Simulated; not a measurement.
Results of a calculation; reference values are marked as such.
Ionisation of Rn+, [Hg] 6p5, to Rn2+, [Hg] 6p4, under several functionals. Scalar-relativistic Kohn-Sham, spin-polarised, spherical densities, point nucleus; open shells are filled with parallel spins first (spin-orbit coupling, left out, can overturn this in heavy ions); a radial shooting solver on a logarithmic mesh with Libxc functionals.

| functional | E(Rn+) (hartree) | Exc (hartree) | IE (eV) | -e(HOMO) (eV) | <r> HOMO (bohr) | IE error (eV) |
|---|---|---|---|---|---|---|
| exchange-only LDA | -23534.9090 | -397.9986 | 18.642 | 14.486 | 2.370 | -0.348 |
| XLYP | -23558.5045 | -421.5605 | 19.734 | 15.486 | 2.365 | +0.744 |
| LDA (Slater exchange, Perdew-Wang correlation) | -23543.9303 | -407.0993 | 20.139 | 15.870 | 2.349 | +1.149 |
| AM05 | -23544.4801 | -407.6582 | 19.809 | 15.604 | 2.347 | +0.819 |
| PW91 | -23558.2106 | -421.2987 | 19.872 | 15.664 | 2.352 | +0.882 |
| exchange-only B88 | -23552.6654 | -415.6941 | 18.673 | 14.531 | 2.375 | -0.317 |

NIST Atomic Spectra Database: 19.0 eV (theoretical). Closest: exchange-only B88. The Delta-SCF values span 1.50 eV, the total energies 23.60 hartree. The highest occupied level is 6p. Open shells are spherical and high-spin; term and fine-structure splittings are not resolved. Spin-orbit splitting is averaged out at the scalar-relativistic level.

Timing: 12 timed runs behind this needed 0.32 to 0.41 s of wall time each (median 0.37 s), on one thread (processor not recorded).
